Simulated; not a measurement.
CH₃AgOSi⁺, that is Ag(CO)(SiH3) with one electron fewer. Charge 1, multiplicity 2. Geometry PBE0-D4/def2-SVP; atoms count from 1.

```csv
atom,x (Å),y (Å),z (Å)
Ag1,0.0898,0.8029,-0.1947
C2,0.3156,2.9069,-0.7158
O3,0.4293,3.9863,-0.9853
Si4,-0.1866,-1.7248,0.4254
H5,-0.0917,-1.6593,1.9056
H6,0.9735,-2.3124,-0.2910
H7,-1.5299,-1.9996,-0.1443
```

In the def2 sets Ag takes a core potential; there is no spin–orbit coupling.

Q: Estimate the Mulliken populations from the PBE0/def2-TZVP orbitals of the program.

A: 
```
atom  charge (e)  spin (α − β)  d electrons
 Ag1        0.40          0.42         9.85
  C2        0.12         -0.01            –
  O3        0.13          0.00            –
 Si4        0.11          0.57            –
  H5        0.08          0.01            –
  H6        0.08          0.01            –
  H7        0.08          0.01            –
```
Mulliken values depend strongly on the basis.

Q: Where does the spin sit?

A: Summed by element: Ag 0.42, C -0.01, O 0.00, Si 0.57, H 0.03, of 1 unpaired in all. Largest on single atoms: Si4 0.57, Ag1 0.42, H7 0.01.

Q: And the Mayer bond orders between heavy atoms (over 0.3)?

A: Ag1–C2 0.57 (2.18 Å); Ag1–Si4 0.58 (2.62 Å); C2–O3 2.52 (1.12 Å).
